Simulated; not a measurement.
The gradient vanishes at this geometry of FH5O2Si2 (point group Cs).

```xyz
10

F     -0.9596     0.1807    -2.0456
O     -1.3880     1.4815     0.0937
Si     1.5136    -0.1252     0.0463
O     -1.6090    -1.2408    -0.0431
Si    -0.7600     0.0856    -0.4762
H     -1.2756     1.7115     1.0159
H      2.2826     1.0561    -0.4248
H      2.0863    -1.3619    -0.5462
H      1.6524    -0.2109     1.5293
H     -1.5428    -1.5764     0.8508
```
Charge 0, spin multiplicity 1.

Task: Is this stationary point a minimum or a saddle point for PBE0/def2-TZVP, restricted? Give the evidence from the Hessian.

Result: First-order saddle, 184i cm⁻¹. Vibrational wavenumbers (cm⁻¹): 184i, 82, 137, 149, 192, 296, 306, 323, 483, 512, 518, 744 (the lowest ones). The lowest imaginary mode moves mainly H10, H6. Stepping along it and relaxing lowers the energy by 3.10 kcal/mol: the bonds are kept (that point against this one: another conformation, F–Si–O–H torsions 38/80° against 172°), and the point group is then C1 (minimum). Another start of this set ends 21.2 kcal/mol lower than the final point (O[SiH2]O[SiH2]F; C1).
